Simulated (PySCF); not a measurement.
## Relatives of 4-fluoroaniline: proton affinities (298 K, kJ/mol) at the best site tried

These are calculated values, ωB97X-D3(BJ)/def2-TZVP in PySCF (grid level 2) at geometries from PBE0-D3(BJ)/def2-SVP. ωB97X-D3(BJ) is ωB97X-V with D3(BJ) in place of VV10. Enthalpies at 298.15 K use unscaled PBE0-D3(BJ)/def2-SVP harmonic frequencies.

Starting point: 4-fluoroaniline, `Nc1ccc(F)cc1` (C6H6FN), 881 (`[NH3+]c1ccc(F)cc1`).

```
                                        molecule  value  change       site or products
  1,2,3-trifluorobenzene, Fc1cccc(F)c1F (C6H3F3)    746    -135  FC1=C(F)C(=[F+])CC=C1
1,2,4-trifluorobenzene, Fc1ccc(F)c(F)c1 (C6H3F3)    750    -131    FC1=CCC(=[F+])C=C1F
        1,2-difluorobenzene, Fc1ccccc1F (C6H4F2)    751    -130       FC1=CCC=CC1=[F+]
             2-fluorotoluene, Cc1ccccc1F (C7H7F)    794     -88       CC1=CCC=CC1=[F+]
            2-fluoropyridine, Fc1ccccn1 (C5H4FN)    898      17          Fc1cccc[nH+]1
```

Gas phase, one low conformer a species, no spin-orbit coupling; the best conformer of a species may have been missed, which can turn small differences round.

**Question.** How does the value change on going from the starting point to `Cc1ccc(F)cc1` (C7H7F)?

**Answer.** It falls by 99 to 782 (`CC1=CCC(=[F+])C=C1`, site undecided).

Differences come from unrounded values, so a last digit can differ from that of the printed terms.

Timing: 7 timed runs behind this (inputs of 11 to 15 atoms) needed 10 to 93 min of wall time each (median 60 min), on one thread of various Arm Neoverse and Intel Xeon processors. The hosts were shared, so the times are rough.
